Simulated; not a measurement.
The same ligand exchange along the group B, Al, Ga, In.

Gas-phase electronic energies from the program, PBE0-D4/def2-TZVP geometries. CCSD(T)/CBS is the MP2 limit (def2-TZVPP, def2-QZVPP) plus CCSD(T) − MP2 in def2-TZVPP, frozen cores. This one scheme is used for every species. Functionals use def2-TZVPP. B3LYP here is the variant with VWN-RPA as its local correlation; programs differ in this. Elements past krypton have def2 core potentials. For Ga, In, Se outer-core shells are correlated without core-valence functions, which leaves a few kJ/mol of doubt a bond. Scalar relativity is left out up to krypton. One conformer a species, not always the lowest.

```csv
reaction,LDA (SPW92) (kJ/mol),B2PLYP (kJ/mol),B3LYP-D4 (kJ/mol),r2SCAN-D4 (kJ/mol),CCSD(T)/CBS(def2) (kJ/mol)
`FB(F)F` + `C[SeH]` → `C[Se]B(F)F` + H–F,76,88,84,82,77
`[F][Al]([F])[F]` + `C[SeH]` → `C[Se][Al]([F])[F]` + H–F,49,68,61,60,58
`[F][Ga]([F])[F]` + `C[SeH]` → `C[Se][Ga]([F])[F]` + H–F,-50,-33,-42,-39,-48
`[F][In]([F])[F]` + `C[SeH]` → `C[Se][In]([F])[F]` + H–F,-89,-73,-79,-76,-84
```

Largest T1 diagnostic: 0.018, for `[F][In]([F])[F]`.

Wall-clock times of runs on species here (2 to 8 atoms): PBE0-D4/def2-TZVPP single point (10 runs), 0.15 to 4.6 s each; PBE0-D4/def2-TZVP vibrational analysis (9 runs), 1.2 s to 3 min each. They ran on 2 to 4 threads of various AMD EPYC, Arm Neoverse and Intel Xeon processors (where recorded). Some hosts were shared, and the program was a development build.
